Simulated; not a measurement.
Reactions of `[NH2][GaH][OH]`.

Computed with an electronic-structure code on PBE0-D4/def2-TZVP structures; ΔE is electronic, products minus reactants. CCSD(T)/CBS is the MP2 limit (def2-TZVPP, def2-QZVPP) plus CCSD(T) − MP2 in def2-TZVPP, frozen cores. This one scheme is used for every species. Functionals use def2-TZVPP. Open shells (•) are unrestricted, without spin–orbit coupling. Elements past krypton have def2 core potentials. For Ga, In, Te outer-core shells are correlated without core-valence functions, which leaves a few kJ/mol of doubt a bond. Scalar relativity is left out up to krypton. One conformer a species, not always the lowest.

| reaction | CCSD(T)/CBS(def2) (kJ/mol) |
| --- | --- |
| `[NH2][GaH][OH]` + `N=CBN` → `N=[CH][GaH][OH]` + `NBN` | -20 |
| `[NH2][GaH][OH]` + `[SH][Ga]([SH])[SH]` → `[OH][GaH][SH]` + `[NH2][Ga]([SH])[SH]` | 1 |
| `[NH2][GaH][OH]` + `CC(C)O[SiH3]` → `CC(C)[O][GaH][OH]` + `N[SiH3]` | 27 |
| `[NH2][GaH][OH]` + `C[N](C)[InH2]` → `C[N](C)[Ga]([NH2])[OH]` + `[InH3]` | 3 |
| `[NH2][GaH][OH]` + `F[SiH2]B[SiH3]` → `[NH2][GaH][BH][SiH3]` + `O[SiH2]F` | -65 |
| `[NH2][GaH][OH]` + `OB(O)[TeH]` → `[OH][GaH][OH]` + `NB(O)[TeH]` | ? |
| `[NH2][GaH][OH]` + `[CH3]`• → `[NH2][Ga][OH]`• + CH₄ | ? |

**Question.** Fill in the missing values. (Best estimate.)

**Answer.** Computed: `[NH2][GaH][OH]` + `OB(O)[TeH]` → `[OH][GaH][OH]` + `NB(O)[TeH]`: +0.3 kJ/mol; `[NH2][GaH][OH]` + `[CH3]`• → `[NH2][Ga][OH]`• + CH₄: -93.7 kJ/mol.

Largest T1 diagnostic: 0.017, for `C[N](C)[InH2]`.

Wall-clock times of runs on species here (4 to 15 atoms): PBE0-D4/def2-TZVPP single point (22 runs), 0.25 to 13 s each on 2 to 4 threads, plus one NVIDIA H100 GPU for 2 of the runs; PBE0-D4/def2-TZVP vibrational analysis (20 runs), 1.7 s to 4.1 min each on 2 to 4 threads. They ran on various AMD EPYC and Arm Neoverse processors (where recorded). Some hosts and some GPUs were shared, and the program was a development build.
